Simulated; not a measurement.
Program: an electronic-structure code.

The input (input.yaml):

```yaml
crystal:
  periodic: [false, false, false]
  atoms:
    - { symbol: W, position_ang: [-0.067144, -0.231068, 0.222283] }
    - { symbol: H, position_ang: [0.68562, -0.747176, 1.690044] }
    - { symbol: H, position_ang: [1.603111, -0.397541, 0.02085] }
    - { symbol: H, position_ang: [0.749111, 0.696711, -0.931471] }
    - { symbol: H, position_ang: [-0.883157, 1.2664, -0.059567] }
    - { symbol: H, position_ang: [-1.171855, -1.496116, -0.244813] }
    - { symbol: H, position_ang: [0.371651, -1.09784, -1.164902] }
    - { symbol: O, position_ang: [0.708797, 1.591517, 1.6249] }
    - { symbol: H, position_ang: [0.810002, 2.403902, 1.089647] }
    - { symbol: H, position_ang: [1.600365, 1.387412, 1.971429] }
basis:
  gaussian: { orbitals: def2-SVP }
hamiltonian:
  xc: blyp
neb:
  order_check: false
  images: 7
  f_tol: 0.05
  max_iterations: 3
  final_atoms:
    - { symbol: W, position_ang: [-0.067144, -0.231068, 0.222283] }
    - { symbol: H, position_ang: [0.68562, -0.747176, 1.690044] }
    - { symbol: H, position_ang: [1.603111, -0.397541, 0.02085] }
    - { symbol: H, position_ang: [0.749111, 0.696711, -0.931471] }
    - { symbol: H, position_ang: [-0.883157, 1.2664, -0.059567] }
    - { symbol: H, position_ang: [-1.171855, -1.496116, -0.244813] }
    - { symbol: H, position_ang: [0.371651, -1.09784, -1.164902] }
    - { symbol: O, position_ang: [0.708797, 1.591517, 1.6249] }
    - { symbol: H, position_ang: [0.810002, 2.403902, 1.089647] }
    - { symbol: H, position_ang: [1.600365, 1.387412, 1.971429] }
  initial_path: idpp
```

Command:

```bash
$ dft run input.yaml --threads 1 --pin off --max-ram 2048MiB --backend cpu --events-out ev --progress --plain --runs-dir out
```

Question: What does the program answer?

Answer: The program refused the input.

```
Error: invalid value for `neb.final_atoms`: is identical to crystal.atoms — the two endpoints must differ for a path to exist
```

Cost: the BLYP/def2-SVP path search behind this (10 atoms in its input) lasted 0.03 s of wall time on one thread of Arm Neoverse V1. The host was shared, so the time is rough. The program was a development build.
